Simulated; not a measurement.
Bk33+, configuration [Kr] 4d10 4f14 5s2 5p2 (the NIST ground configuration). Method: Dirac Kohn-Sham, PBE, spin-unpolarised, spherical densities, point nucleus; open shells are shared between the two j in proportion to 2j + 1; computed with a radial shooting solver on a logarithmic mesh with Libxc functionals.

Unscreened Slater integrals over Kohn-Sham orbitals (hartree). Large and small components are both included. Empty in this configuration: 5d3/2.

F0(5p3/2,5p3/2): 1.4430
F2(5p3/2,5p3/2): 0.77301
F0(5p3/2,5p1/2): 1.5039
G2(5p3/2,5p1/2): 0.75097
F0(5p3/2,5s1/2): 1.5150
G1(5p3/2,5s1/2): 0.96400
F0(5p3/2,4f7/2): 1.7644
F2(5p3/2,4f7/2): 0.58168
G2(5p3/2,4f7/2): 0.17021
G4(5p3/2,4f7/2): 0.16268
F0(5p3/2,5d3/2): 1.4191
F2(5p3/2,5d3/2): 0.75175
G1(5p3/2,5d3/2): 0.95353
G3(5p3/2,5d3/2): 0.61139
F0(5p1/2,5p1/2): 1.5792
F0(5p1/2,5s1/2): 1.5925
G1(5p1/2,5s1/2): 1.0961
F0(5p1/2,4f7/2): 1.8964
G4(5p1/2,4f7/2): 0.20647
F0(5p1/2,5d3/2): 1.4762
G1(5p1/2,5d3/2): 0.93014
F0(5s1/2,5s1/2): 1.6066
F0(5s1/2,4f7/2): 1.9202
G3(5s1/2,4f7/2): 0.22508
F0(5s1/2,5d3/2): 1.4865
G2(5s1/2,5d3/2): 0.71604
F0(4f7/2,4f7/2): 2.8943
F2(4f7/2,4f7/2): 1.5180
F4(4f7/2,4f7/2): 0.98655
F6(4f7/2,4f7/2): 0.72044
F0(4f7/2,5d3/2): 1.7263
F2(4f7/2,5d3/2): 0.55109
G3(4f7/2,5d3/2): 0.17252
G5(4f7/2,5d3/2): 0.14689
F0(5d3/2,5d3/2): 1.3973
F2(5d3/2,5d3/2): 0.73589

The calculation behind this needed 0.14 s (wall time) on one thread (processor not recorded).
